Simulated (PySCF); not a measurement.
## A small calculation by hand: oscillator strength and radiative lifetime

Ga2(mu-Cl)2(F)4 (Cl₂F₄Ga₂), SMILES [F][Ga]([F])[Cl].[F][Ga]([F])[Cl] (of the two monomers; the molecule is their bridged dimer), neutral, multiplicity 1.

Geometry: PBE0-D3(BJ)/def2-SVP. The isomer is the one that the SMILES or the coordinates give; other isomers of the formula were not compared.

TDA-M06-2X/def2-SVPD (PySCF) puts the first singlet state with f over 0.02 at 8.24 eV (vertical), with the transition dipole (-0.416, 0.000, 0.000) in atomic units.

### Question
Find the oscillator strength, the wavelength and the radiative lifetime that this transition would have in vacuum if emission retraced absorption.

### Answer

|μ|² = 0.1731 au, so |μ| = 1.06 D. ΔE = 8.24/27.211 = 0.3028 hartree. f = (2/3) ΔE |μ|² = 0.035 (the program prints 0.035).
λ = 1239.84/8.24 = 150 nm; ν = 66460 cm⁻¹.
Einstein's coefficient A = 0.6670 ν² f s⁻¹ (ν in cm⁻¹) = 1.0e8 s⁻¹, so τ = 1/A = 9.7 ns. This state is S3; the lower singlets have f = 0.000, 0.000. The figure is the radiative limit of this one transition; relaxation, internal conversion, crossing to triplets and a medium change what is measured.
